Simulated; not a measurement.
Ligand-field states of Mn(S2COMe)3 (C6H9MnO3S6) at its r2SCAN-D4/def2-SVP geometry (relaxed as a quintet).

```csv
atom,x (Å),y (Å),z (Å)
Mn1,0.030,-0.287,-0.459
S2,-1.077,0.790,-2.273
C3,-2.277,1.248,-1.129
O4,-3.276,1.957,-1.635
C5,-4.333,2.386,-0.773
S6,-2.168,0.815,0.500
H7,-5.025,2.943,-1.415
H8,-4.834,1.517,-0.320
H9,-3.937,3.029,0.027
S10,2.303,-0.584,-1.655
C11,2.594,0.866,-0.845
O12,3.773,1.444,-1.018
C13,4.061,2.684,-0.369
S14,1.395,1.577,0.171
H15,5.081,2.945,-0.674
H16,3.352,3.462,-0.693
H17,4.003,2.569,0.724
S18,-0.894,-2.433,-0.946
C19,-0.228,-2.851,0.565
O20,-0.356,-4.100,0.962
C21,0.211,-4.500,2.217
S22,0.567,-1.648,1.474
H23,-0.021,-5.566,2.315
H24,1.299,-4.338,2.210
H25,-0.242,-3.926,3.039
```

CASSCF(4,5) on the Mn 3d shell in def2-SVP, averaged with equal weights over 5 quintets and 12 triplets and 6 singlets, then SC-NEVPT2; no spin–orbit coupling. The space holds no ligand orbitals and no second d shell, so covalent complexes are described poorly.

**Question.** Estimate the states' energies above the lowest.

**Answer.** 
```json
{"state": "quintet 1", "CASSCF (cm⁻¹)": "0", "NEVPT2 (cm⁻¹)": "0"}
{"state": "quintet 2", "CASSCF (cm⁻¹)": "8544", "NEVPT2 (cm⁻¹)": "9646"}
{"state": "quintet 3", "CASSCF (cm⁻¹)": "18873", "NEVPT2 (cm⁻¹)": "24065"}
{"state": "quintet 4", "CASSCF (cm⁻¹)": "20326", "NEVPT2 (cm⁻¹)": "25490"}
{"state": "quintet 5", "CASSCF (cm⁻¹)": "20515", "NEVPT2 (cm⁻¹)": "25731"}
{"state": "triplet 1", "CASSCF (cm⁻¹)": "15426", "NEVPT2 (cm⁻¹)": "10137"}
{"state": "triplet 2", "CASSCF (cm⁻¹)": "15542", "NEVPT2 (cm⁻¹)": "10316"}
{"state": "triplet 3", "CASSCF (cm⁻¹)": "16509", "NEVPT2 (cm⁻¹)": "11404"}
{"state": "triplet 4", "CASSCF (cm⁻¹)": "21720", "NEVPT2 (cm⁻¹)": "20887"}
{"state": "triplet 5", "CASSCF (cm⁻¹)": "24887", "NEVPT2 (cm⁻¹)": "23373"}
{"state": "triplet 6", "CASSCF (cm⁻¹)": "25308", "NEVPT2 (cm⁻¹)": "24527"}
{"state": "triplet 7", "CASSCF (cm⁻¹)": "25453", "NEVPT2 (cm⁻¹)": "24027"}
{"state": "triplet 8", "CASSCF (cm⁻¹)": "25524", "NEVPT2 (cm⁻¹)": "24058"}
{"state": "triplet 9", "CASSCF (cm⁻¹)": "28257", "NEVPT2 (cm⁻¹)": "26230"}
{"state": "triplet 10", "CASSCF (cm⁻¹)": "29899", "NEVPT2 (cm⁻¹)": "29626"}
{"state": "triplet 11", "CASSCF (cm⁻¹)": "30062", "NEVPT2 (cm⁻¹)": "30109"}
{"state": "triplet 12", "CASSCF (cm⁻¹)": "30214", "NEVPT2 (cm⁻¹)": "30293"}
{"state": "singlet 1", "CASSCF (cm⁻¹)": "26757", "NEVPT2 (cm⁻¹)": "21290"}
{"state": "singlet 2", "CASSCF (cm⁻¹)": "26856", "NEVPT2 (cm⁻¹)": "21329"}
{"state": "singlet 3", "CASSCF (cm⁻¹)": "27510", "NEVPT2 (cm⁻¹)": "22843"}
{"state": "singlet 4", "CASSCF (cm⁻¹)": "27940", "NEVPT2 (cm⁻¹)": "21949"}
{"state": "singlet 5", "CASSCF (cm⁻¹)": "28571", "NEVPT2 (cm⁻¹)": "24391"}
{"state": "singlet 6", "CASSCF (cm⁻¹)": "33413", "NEVPT2 (cm⁻¹)": "28706"}
```
The lowest NEVPT2 state is a quintet. It took 6.8 min on 2 threads of AMD EPYC 7R13 on a shared host and a share (18 GiB) of an NVIDIA H100 80GB HBM3, peak host memory 2.6 GiB.
